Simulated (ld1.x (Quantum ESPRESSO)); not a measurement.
BLYP PAW dataset for selenium, scalar-relativistic all-electron reference.

selenium, PAW, made with ld1.x (Quantum ESPRESSO) 7.5 (BLYP, scalar-relativistic). Core [Ar], reference 3d10 4s2 4p2 (charge +2). Waves: 4s (bound): rcut 1.20, rcutus 1.55 bohr; 4s channel at -1.85 Ry: rcut 1.20, rcutus 1.55 bohr; 4p (bound): rcut 1.35, rcutus 1.90 bohr; 4p channel at -1.3 Ry: rcut 1.35, rcutus 1.90 bohr; 3d (bound): rcut 0.70, rcutus 0.95 bohr; 3d channel at -1.45 Ry: rcut 0.70, rcutus 0.95 bohr. Local part: all-electron potential smoothed inside 1.70 bohr (lloc = -2). Core correction: Bessel-smoothed model core inside 0.60 bohr. Augmentation charge: PSQ, inside the norm-conserving radii.

All-electron outer shells of the reference configuration (BLYP, scalar-relativistic, ld1.x):

```tsv
shell	level (eV)	outermost node (bohr)	outermost maximum (bohr)
3p	-175.46	0.21	0.50
3d	-75.67	–	0.45
4s	-37.57	0.70	1.47
4p	-25.38	0.73	1.69
```

(1) Estimate the cutoffs (Ry, on a coarse ladder) from which the occupation-weighted sum of valence levels, in a spherical-Bessel basis at the reference potential, stays within 10 and 1 mRy of its value at 400 Ry.

(2) Does the potential have ghost states?

(3) Is the overlap operator S = 1 + Σ q|β⟩⟨β| positive definite (Bessel basis up to 400 Ry)?

(4) Which valence shell sets the plane-wave cutoff?

(5) Tests: 3d10 4s2 4p4; 3d10 4s2 4p3; 3d10 4s2 4p1; 3d9 4s2 4p5; 3d10 4s2 4p3.5; 3d10 4s0 4p6; 3d10 4s1 4p5. Which has the largest error in its energy relative to the reference configuration, and how large is it?

Results:

(1) 180 Ry and 300 Ry.

(2) No extra level below or beside the all-electron valence levels (s, p, d, f tested).

(3) Yes: its lowest eigenvalue is 0.42 (s channel).

(4) 3d: its level needs 180 Ry to come within 1 mRy, against 18 Ry for 4s.

(5) 3d9 4s2 4p5, with -321 meV (all-electron minus pseudo) on +20.77 eV.

Timing: the run behind this needed 2 s (wall time) on one thread (processor not recorded).
